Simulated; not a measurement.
Consider the formal exchange of groups at a C–Si bond: `N=C[SiH](N)F` + `[CH3][SnH3]` → `N=C[CH2][SnH3]` + `N[SiH2]F`.

Gas-phase electronic energies from the program, PBE0-D4/def2-TZVP geometries. CCSD(T)/CBS adds triple-zeta CCSD(T) − MP2 to the extrapolated MP2 energy (def2 sets, frozen cores). Functionals use def2-TZVPP. def2 core potentials past Kr. For Sn outer-core shells are correlated without core-valence functions, which leaves a few kJ/mol of doubt a bond. One conformer a species, not always the lowest.

```tsv
level	ΔE (kcal/mol)
PBE0-D4	1.7
CCSD(T)/def2-TZVPP	2.1
HF/def2-QZVPP	1.4
MP2/CBS(def2)	0.8
```

(1) What does CCSD(T)/CBS give? (Estimate.)

Largest T1 diagnostic among the species: 0.013.

Results:

(1) Computed: +2.1 kcal/mol. The listed levels differ from it by -0.4, 0.0, -0.7, -1.3 kcal/mol.

CCSD(T)/CBS has its own doubt, a few kJ/mol and more with outer-core shells, so smaller differences from it don't rank the levels.

Wall times of runs on species here: CCSD(T)/def2-TZVPP single point (4 runs), 12 s to 2.7 min each. They ran on 2 to 4 threads of Arm Neoverse V1 or Arm Neoverse V2 (where recorded). Some shared hosts; development build.
